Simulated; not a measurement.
The numbers below are computed, except where a source is named.
Eu2+, 61 electrons, occupied as [Xe] 4f6 6p1 (not the ground configuration). Level of theory: scalar-relativistic Kohn-Sham, PBE, spin-polarised, spherical densities, point nucleus; open shells are filled with parallel spins first (spin-orbit coupling, left out, can overturn this in heavy ions) (a radial shooting solver on a logarithmic mesh with Libxc functionals).

Unscreened Slater integrals over Kohn-Sham orbitals (eV). They are taken over the spin-up orbitals.

| integral | value |
|---|---|
| F0(6p,6p) | 6.0974 |
| F2(6p,6p) | 3.3853 |
| F0(6p,4f) | 7.9720 |
| F2(6p,4f) | 1.1013 |
| G2(6p,4f) | 0.29405 |
| G4(6p,4f) | 0.26730 |
| F0(6p,5p) | 7.6160 |
| F2(6p,5p) | 1.9306 |
| G0(6p,5p) | 0.37345 |
| G2(6p,5p) | 0.50815 |
| F0(6p,5s) | 7.7266 |
| G1(6p,5s) | 0.60708 |
| F0(4f,4f) | 29.088 |
| F2(4f,4f) | 13.699 |
| F4(4f,4f) | 8.5683 |
| F6(4f,4f) | 6.1566 |
| F0(4f,5p) | 18.832 |
| F2(4f,5p) | 6.6585 |
| G2(4f,5p) | 3.5387 |
| G4(4f,5p) | 2.7288 |
| F0(4f,5s) | 21.013 |
| G3(4f,5s) | 4.0900 |
| F0(5p,5p) | 15.789 |
| F2(5p,5p) | 8.5282 |
| F0(5p,5s) | 16.840 |
| G1(5p,5s) | 11.292 |
| F0(5s,5s) | 18.201 |

Derived for the open shells (J is the average intra-shell exchange parameter used in DFT+U). 4f: F4/F2 = 0.625, F6/F2 = 0.449, J = (286 F2 + 195 F4 + 250 F6)/6435 = 1.108 eV. 6p: J = F2/5 = 0.6771 eV.

Run time: the run behind this took 0.27 s on one thread of Arm Neoverse V2. The host was shared with other jobs.
